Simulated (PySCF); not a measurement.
Match each property card to its molecule.

Structures:
1. `[NH3]->[Cu][c]1ccccc1`
2. `C=Cc1ccccc1`
3. `[H][Sn]([H])([H])[N]1CCCC1`

Card P (geometry PBE0-D3(BJ)/def2-SVP):
* Rotational constants A, B, C: 5.180, 1.543, 1.189 GHz
* Static isotropic polarisability (wB97X-D/def2-SVPD): 97.0 au
* HOMO energy (wB97X-D/def2-SVPD): -8.32 eV
* Dipole moment (wB97X-D/def2-SVPD): 0.16 D
* 13C chemical shifts (computed TMS as zero) by class (GIAO KT2/pcSseg-1): 135.1 (1 C), 131.1 (1 C), 123.5 (2 C), 123.3 (1 C), 120.8 (2 C), 108.3 (1 C) ppm
* Lowest triplet excitation (Tamm–Dancoff) (TDA wB97X-D/def2-SVPD): 3.30 eV
* Point group: Cs

Card Q (geometry PBE0-D3(BJ)/def2-SVP):
* Rotational constants A, B, C: 5.594, 0.714, 0.635 GHz
* Static isotropic polarisability (PBE0/def2-SVPD): 109.2 au
* Lowest triplet excitation (Tamm–Dancoff) (TDA PBE0/def2-SVPD): 3.50 eV
* Lowest singlet excitation (TDDFT PBE0/def2-SVPD): 3.99 eV (311 nm, f = 0.109)
* HOMO energy (PBE0/def2-SVPD): -5.68 eV
* Dipole moment (PBE0/def2-SVPD): 7.79 D
* Largest of the computed one-bond spin–spin couplings (means over like bonds) (PBE/pcJ-1 (pcSseg-1 on Cu), spin–dipole term left out for some pairs): 13C–1H +150.0, 13C–1H +148.9 (×2), 13C–1H +148.0 (×2), 15N–1H -62.3 (×3), 13C–13C +54.8 (×2), 13C–13C +51.7 (×2), 13C–13C +42.8 (×2) Hz

Card R (geometry PBE0-D3(BJ)/def2-SVP):
* Rotational constants A, B, C: 6.177, 0.919, 0.836 GHz
* Static isotropic polarisability (wB97X-D/def2-SVPD): 96.0 au
* HOMO energy (wB97X-D/def2-SVPD): -7.85 eV
* Lowest singlet excitation (TDDFT wB97X-D/def2-SVPD): 5.17 eV (240 nm, f = 0.032)
* Lowest triplet excitation (Tamm–Dancoff) (TDA wB97X-D/def2-SVPD): 4.78 eV

All species are isolated and taken at one optimised geometry (atoms past krypton carry core potentials, spin–orbit coupling is left out); the electronic structure was computed with PySCF and density fitting. NMR classes are plain means over equivalent atoms (diastereotopic ones count apart unless rotation or inversion swaps them), as if these changed places fast.

Question: Which card belongs to which structure?

Answer: P = 2, Q = 1, R = 3. What ties each card to its structure:
- 1 (card Q), C6H8CuN, monoisotopic mass 157.0 u, 8 heavy atoms: an asymmetric top with C = 0.635 GHz, the lowest such constant on the cards; polarisability 109.2 au for 80 electrons; dipole 7.79 D.
- 2 (card P), C8H8, monoisotopic mass 104.1 u, 8 heavy atoms: 8 C in 6 classes; point group Cs; the least shielded carbon (135.1 ppm) is an alkene CH carbon; an asymmetric top with C = 1.189 GHz, the highest such constant on the cards; polarisability 97.0 au for 56 electrons; dipole 0.16 D.
- 3 (card R), C4H11NSn, monoisotopic mass 193.0 u, 6 heavy atoms: an asymmetric top with C = 0.836 GHz; polarisability 96.0 au for 92 electrons.

Wall time of the runs: KT2/pcSseg-1 NMR shielding (16 atoms), 23 s; PBE/pcJ-1 Cu:pcSseg-1 indirect spin-spin coupling (16 atoms), 57 s; PBE0-D3(BJ)/def2-SVP geometry optimisation (3 runs, 16 to 17 atoms), 21 s to 3.3 min each; TDDFT wB97X-D/def2-SVPD (2 runs, 16 to 17 atoms), 95 s to 2.4 min each; TDDFT PBE0/def2-SVPD (16 atoms), 3 min. They ran on one thread of Intel Xeon 6975P-C or Intel Xeon at 2.5 GHz (where recorded). The times give a sense of scale, and aren't a controlled comparison. Some hosts were shared, so the times are rough.
